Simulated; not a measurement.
Saddle point of C2H7AlCl2O, closed shell (CH₃AlCl₂ ([CH3][Al]([Cl])[Cl]) + CH₄O ([CH3][OH]) → CH₃AlCl₂O ([CH3][O][Al]([Cl])[Cl]) + CH₄; bonds formed: C2–H5; dative contacts that become bonds: Al1–O6; bonds broken: Al1–C2, H5–O6), PBE0-D4/def2-TZVP structure:

Al1  (-1.153, -0.045, 0.433)
C2  (0.339, -1.307, 1.185)
Cl3  (-2.188, -0.896, -1.191)
Cl4  (-2.289, 0.792, 1.980)
H5  (0.628, -0.142, 0.374)
O6  (0.275, 0.908, -0.139)
C7  (0.669, 1.323, -1.437)
H8  (-0.380, -2.137, 1.138)
H9  (1.242, -1.736, 0.738)
H10  (0.541, -1.089, 2.233)
H11  (0.513, 0.530, -2.173)
H12  (1.724, 1.604, -1.415)
H13  (0.078, 2.194, -1.725)
(Å)

Energies are electronic, without zero-point energy. Barriers and step energies count from the start structure reached by relaxing down the imaginary mode; all methods use the PBE0-D4 structures, on which another method's saddle can fall below an end. Program: an electronic-structure code. Basis: def2-TZVPP, with def2-QZVPP for the basis limit. Cores are frozen in the correlated methods. B3LYP uses VWN-RPA correlation. Extrapolation: Hartree–Fock as exp(−7.88 √X), correlation as X^−2.97.

```
      method  barrier (eV)  step energy (eV)
       SPW92         0.642            -0.117
      PBE-D4         0.814            -0.249
     BLYP-D4         0.932            -0.345
   r2SCAN-D4         0.892            -0.252
      B97M-V         1.063            -0.281
     PBE0-D4         0.961            -0.197
    B3LYP-D4         1.037            -0.296
  r2SCAN0-D4             ?            -0.211
    BHLYP-D4         1.218            -0.252
CAM-B3LYP-D4         1.065            -0.260
     wB97X-V         1.088            -0.217
     wB97M-V         1.090            -0.209
      B2PLYP             ?            -0.302
    PBE-QIDH             ?            -0.195
  RPA on PBE         1.092            -0.250
          HF         1.568            -0.316
         MP2         1.028            -0.244
        CCSD         1.190            -0.237
     CCSD(T)         1.108            -0.231
```

Fill in the withheld barriers. (Judge from chemistry; the value comes from the calculation.)

By the calculation: PBE-QIDH 1.048; r2SCAN0-D4 1.006; B2PLYP 1.057 eV. Each is the energy of the saddle less that of the start structure, by the same method.

For comparison, the barrier by CCSD(T) at an estimated basis limit (MP2 extrapolated from triple and quadruple zeta, plus CCSD(T) − MP2 in triple zeta) is 1.110 eV.

The T1 diagnostic stays at or below 0.010.

The step is the kind of ligand exchange by which a precursor binds to a hydroxyl group, or is hydrolysed, in atomic layer deposition of oxides.

Labels in which every atom is bracketed show which atoms are joined, not bond orders.

For scale, one of the runs: CCSD(T)/def2-TZVPP, 317 basis functions, launched by `dft run in.yaml --threads 4 --pin off --events-out ev --progress --plain --max-ram 46080MiB --backend cuda --devices 0, --max-vram 37GiB`. The run took 7 s on 4 CPU threads of an AMD EPYC 7R13 and a share of one NVIDIA H100 (shared host), with 0.86 GiB of host memory at its peak.
